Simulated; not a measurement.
The numbers below are computed, except where a source is named.
Neutral potassium, 19 electrons, occupied as [Ar] 4s1 (the NIST ground configuration). Code: a radial shooting solver on a logarithmic mesh with Libxc functionals. Model: non-relativistic Kohn-Sham, exchange-only LDA, spin-polarised, spherical densities, point nucleus; open shells are filled with parallel spins first.

Normalised radial functions P(r) = r R(r), r in bohr:

r,2p up,3s up,3p up
0.01095,0.0232,0.1414,0.0074
0.0146,0.0398,0.1752,0.0127
0.01932,0.0667,0.2104,0.0213
0.02577,0.1118,0.2446,0.0357
0.03409,0.1814,0.2687,0.0579
0.04547,0.2910,0.2723,0.0926
0.06016,0.4467,0.2402,0.1417
0.08024,0.6660,0.1546,0.2099
0.107,0.9413,0.0069,0.2927
0.1416,1.2339,-0.1845,0.3742
0.1889,1.4967,-0.3833,0.4303
0.2499,1.6273,-0.4960,0.4160
0.3333,1.5519,-0.4308,0.2860
0.4446,1.2501,-0.1311,0.0203
0.5882,0.8265,0.3232,-0.3290
0.7845,0.4146,0.7688,-0.6738
1.038,0.1530,0.9728,-0.8649
1.384,0.0357,0.8655,-0.8384
1.847,0.0048,0.5602,-0.6320
2.443,0.0003,0.2680,-0.3779
3.259,0.0000,0.0870,-0.1702
4.312,0.0000,0.0189,-0.0575
5.751,0.0000,0.0022,-0.0125
7.609,0.0000,0.0001,-0.0016
10.15,0.0000,0.0000,-0.0001
13.54,0.0000,0.0000,0.0000
17.91,0.0000,0.0000,0.0000

2p up: eigenvalue -277.95 eV, 0 radial nodes, <r> = 0.352 bohr, 90 % of the charge inside 0.582 bohr. 3s up: eigenvalue -33.457 eV, 2 radial nodes at r = 0.108, 0.485 bohr, <r> = 1.28 bohr, 90 % of the charge inside 1.94 bohr. 3p up: eigenvalue -17.522 eV, 1 radial node at r = 0.453 bohr, <r> = 1.45 bohr, 90 % of the charge inside 2.28 bohr.

Time and hardware: the calculation behind this took 0.15 s on one thread (processor not recorded).
